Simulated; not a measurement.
The aim was a calculation of antimony atom (Sb), quartet (core potentials on Sb) with B3LYP/def2-SVP.

The program was given this input:
Input:
```yaml
crystal:
  periodic: [false, false, false]
  atoms:
    - {symbol: Sb, position_ang: [0.00000000, 0.00000000, 0.00000000]}
basis:
  gaussian:
    orbitals: def2-SVP
hamiltonian:
  xc: b3lyp
magnetization: {spin_polarized: true, initial_magnetization: 3}
scf: {max_iter: 200}
```

What the program printed (banner, timings and long lists left out):

```
Error: invalid value for `basis.gaussian`: such a run doesn't read scf.max_iter; remove what it names
```

Task: What went wrong, and how is it mended?

Result: A plane-wave key was typed in a Gaussian-basis run. The program stops before any SCF cycle: `Error: invalid value for 'basis.gaussian': such a run doesn't read scf.max_iter; remove what it names`. Mend: drop it.
```diff
 magnetization: {spin_polarized: true, initial_magnetization: 3}
-scf: {max_iter: 200}
```
The mended run converges to -240.28815 Eh.
